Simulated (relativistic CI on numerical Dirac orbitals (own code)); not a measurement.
# Energy levels of Fm XLI

Calculated at this level of theory: Dirac-Coulomb-Breit CI, KLI orbitals optimised for each configuration, model QED (radiative potential, 1s self-energy scaled to tabulated hydrogen-like ionisation energies), unscaled Slater integrals (own radial code, finite nucleus).

Configurations in the expansion (outside the closed core [Kr]): 4d10 4f14, 4d10 4f13 5s, 4d10 4f12 5s2, 4d10 4f13 5p, 4d10 4f12 5s 5p, 4d10 4f13 5d, 4d10 4f12 5p2, 4d10 4f12 5s 5d, 4d9 4f14 5s, 4d9 4f13 5s2, 4d10 4f12 5p 5d, 4d10 4f13 5f, 4d9 4f13 5s 5p, 4d9 4f14 5p, 4d10 4f13 6s, 4d10 4f12 5d2. Levels of other configurations are missing.

```tsv
No.	Configuration	Term	J	E (Ry)	%	Next component (%)	jj configuration (%)
1	4d10 4f14	1S	0	0.0000	100		closed (100)
2	4d10 4f13 5s	3F°	4	19.1035	100		4f7/2^7 5s (100)
3	4d10 4f13 5s	1F°	3	19.1787	52	48 3F°	4f7/2^7 5s (100)
4	4d10 4f13 5s	3F°	2	20.5248	100		4f5/2^5 4f7/2^8 5s (100)
5	4d10 4f13 5s	3F°	3	20.5885	52	48 1F°	4f5/2^5 4f7/2^8 5s (100)
6	4d10 4f13 5p	3D	3	25.4506	57	28 3F	4f7/2^7 5p1/2 (100)
7	4d10 4f13 5p	3G	4	25.5109	43	33 1G	4f7/2^7 5p1/2 (100)
8	4d10 4f13 5p	3G	3	26.8881	75	18 1F	4f5/2^5 4f7/2^8 5p1/2 (100)
9	4d10 4f13 5p	3F	2	26.9926	43	33 1D	4f5/2^5 4f7/2^8 5p1/2 (100)
10	4d10 4f13 5p	3G	5	35.1457	100		4f7/2^7 5p3/2 (100)
11	4d10 4f13 5p	1D	2	35.1600	53	45 3D	4f7/2^7 5p3/2 (99)
12	4d10 4f13 5p	1F	3	35.2847	43	39 3D	4f7/2^7 5p3/2 (100)
13	4d10 4f13 5p	3F	4	35.4191	72	24 1G	4f7/2^7 5p3/2 (100)
14	4d10 4f13 5p	3D	1	36.4241	100		4f5/2^5 4f7/2^8 5p3/2 (100)
15	4d10 4f13 5p	3G	4	36.6273	53	42 1G	4f5/2^5 4f7/2^8 5p3/2 (100)
16	4d10 4f13 5p	3F	2	36.7127	55	32 3D	4f5/2^5 4f7/2^8 5p3/2 (99)
17	4d10 4f13 5p	3F	3	36.8199	49	26 1F	4f5/2^5 4f7/2^8 5p3/2 (100)
18	4d10 4f12 5s2	3H	6	38.9448	94	6 1I	4f7/2^6 (97)
19	4d10 4f12 5s2	3F	4	39.0863	60	36 1G	4f7/2^6 (99)
20	4d10 4f12 5s2	1D	2	39.5797	52	25 3P	4f7/2^6 (97)
21	4d10 4f12 5s2	3H	5	40.3129	99		4f5/2^5 4f7/2^7 (99)
22	4d10 4f12 5s2	3P	0	40.3857	63	37 1S	4f7/2^6 (95)
23	4d10 4f12 5s2	1G	4	40.4826	36	36 3F	4f5/2^5 4f7/2^7 (99)
24	4d10 4f12 5s2	3F	3	40.5255	99		4f5/2^5 4f7/2^7 (99)
25	4d10 4f12 5s2	3P	2	40.9660	57	41 3F	4f5/2^5 4f7/2^7 (94)
26	4d10 4f12 5s2	1I	6	41.0703	94	6 3H	4f5/2^5 4f7/2^7 (97)
27	4d10 4f12 5s2	3P	1	41.2688	99		4f5/2^5 4f7/2^7 (99)
28	4d10 4f12 5s2	3H	4	41.8228	68	28 1G	4f5/2^4 4f7/2^8 (99)
29	4d10 4f12 5s2	1D	2	42.2695	46	37 3F	4f5/2^4 4f7/2^8 (96)
30	4d10 4f12 5s2	1S	0	43.3532	63	37 3P	4f5/2^4 4f7/2^8 (95)
31	4d10 4f12 5s 5p	5G°	6	44.5882	39	20 5H°	4f7/2^6 5s 5p1/2 (98)
32	4d10 4f13 5d	3P°	2	44.7327	64	28 3D°	4f7/2^7 5d3/2 (98)
33	4d10 4f12 5s 5p	3G°	4	44.7437	22	20 5D°	4f7/2^6 5s 5p1/2 (100)
34	4d10 4f13 5d	3H°	5	44.9237	50	40 1H°	4f7/2^7 5d3/2 (99)
35	4d10 4f13 5d	3F°	3	45.0374	42	39 3D°	4f7/2^7 5d3/2 (99)
36	4d10 4f12 5s 5p	3I°	7	45.0490	45	28 5H°	4f7/2^6 5s 5p1/2 (97)
37	4d10 4f12 5s 5p	3H°	6	45.0713	25	25 3I°	4f7/2^6 5s 5p1/2 (97)
38	4d10 4f12 5s 5p	3G°	5	45.0965	39	21 3H°	4f7/2^6 5s 5p1/2 (97)
39	4d10 4f13 5d	3G°	4	45.1249	45	26 3F°	4f7/2^7 5d3/2 (99)
40	4d10 4f12 5s 5p	3G°	5	45.1962	38	17 5F°	4f7/2^6 5s 5p1/2 (99)
41	4d10 4f12 5s 5p	3F°	3	45.2165	25	22 3D°	4f7/2^6 5s 5p1/2 (99)
42	4d10 4f12 5s 5p	3F°	4	45.2180	25	20 1G°	4f7/2^6 5s 5p1/2 (99)
43	4d10 4f12 5s 5p	3D°	2	45.2455	27	27 3F°	4f7/2^6 5s 5p1/2 (97)
44	4d10 4f12 5s 5p	3D°	1	45.6744	43	19 3P°	4f7/2^6 5s 5p1/2 (95)
45	4d10 4f12 5s 5p	3F°	3	45.6992	27	25 3D°	4f7/2^6 5s 5p1/2 (97)
46	4d10 4f12 5s 5p	3F°	2	45.7088	25	21 3P°	4f7/2^6 5s 5p1/2 (96)
47	4d10 4f12 5s 5p	5I°	5	45.9956	28	19 5H°	4f5/2^5 4f7/2^7 5s 5p1/2 (99)
48	4d10 4f12 5s 5p	3P°	0	46.0511	56	39 5D°	4f7/2^6 5s 5p1/2 (95)
49	4d10 4f12 5s 5p	3G°	4	46.1401	23	14 3H°	4f5/2^5 4f7/2^7 5s 5p1/2 (99)
50	4d10 4f12 5s 5p	5G°	3	46.1909	27	24 5F°	4f5/2^5 4f7/2^7 5s 5p1/2 (99)
51	4d10 4f13 5d	3P°	1	46.3209	48	43 3D°	4f5/2^5 4f7/2^8 5d3/2 (76)
52	4d10 4f13 5d	3H°	4	46.3255	86	11 1G°	4f5/2^5 4f7/2^8 5d3/2 (99)
53	4d10 4f13 5d	3F°	2	46.4110	58	24 1D°	4f5/2^5 4f7/2^8 5d3/2 (98)
54	4d10 4f12 5s 5p	5I°	6	46.4386	31	28 3I°	4f5/2^5 4f7/2^7 5s 5p1/2 (99)
55	4d10 4f12 5s 5p	3H°	5	46.4449	25	21 3I°	4f5/2^5 4f7/2^7 5s 5p1/2 (99)
56	4d10 4f12 5s 5p	3P°	1	46.5045	37	24 5D°	4f7/2^6 5s 5p1/2 (91)
57	4d10 4f12 5s 5p	3G°	4	46.5144	27	20 3H°	4f5/2^5 4f7/2^7 5s 5p1/2 (98)
58	4d10 4f12 5s 5p	5F°	2	46.5522	25	20 3D°	4f5/2^5 4f7/2^7 5s 5p1/2 (95)
59	4d10 4f13 5d	3G°	3	46.5819	70	18 1F°	4f5/2^5 4f7/2^8 5d3/2 (96)
60	4d10 4f12 5s 5p	3G°	5	46.6236	27	21 3H°	4f5/2^5 4f7/2^7 5s 5p1/2 (99)
61	4d10 4f12 5s 5p	3F°	4	46.6244	20	20 1G°	4f5/2^5 4f7/2^7 5s 5p1/2 (98)
62	4d10 4f13 5d	3H°	6	46.6520	96	2 4d10 4f12 5s 5p 3H°	4f7/2^7 5d5/2 (96)
63	4d10 4f12 5s 5p	3G°	3	46.6650	25	25 3D°	4f5/2^5 4f7/2^7 5s 5p1/2 (96)
64	4d10 4f12 5s 5p	5G°	4	46.6761	31	24 3F°	4f5/2^5 4f7/2^7 5s 5p1/2 (98)
65	4d10 4f13 5d	1D°	2	46.6781	54	20 3P°	4f7/2^7 5d5/2 (85)
66	4d10 4f12 5s 5p	3G°	3	46.6893	28	18 3F°	4f5/2^5 4f7/2^7 5s 5p1/2 (98)
67	4d10 4f12 5s 5p	3K°	6	46.7687	40	29 3I°	4f5/2^5 4f7/2^7 5s 5p1/2 (95)
68	4d10 4f12 5s 5p	3F°	2	46.7874	26	19 1D°	4f5/2^5 4f7/2^7 5s 5p1/2 (87)
69	4d10 4f13 5d	1F°	3	46.8843	47	43 3D°	4f7/2^7 5d5/2 (96)
70	4d10 4f12 5s 5p	5D°	1	46.8862	38	31 5P°	4f5/2^5 4f7/2^7 5s 5p1/2 (98)
```

Energies count from the lowest computed level; ° marks odd parity. Filled j subshells are mostly left out of the jj labels.

The mean weight of the leading LS term, summed over parents, in these 70 levels is 52 %, and that of the leading jj configuration (from the same eigenvectors) 97 %, so jj coupling describes them better and the LS labels are nominal.

At this charge energies of transitions that change n are usually good to better than 1 %, and those within a shell (Δn = 0) to a few per cent.

LS names give the leading component of a level, which can be under half, so a name can repeat, a term be missing and a line seem to break the LS rules.

Run time: the calculation behind this took 2.1 s of wall time on one thread (processor not recorded).
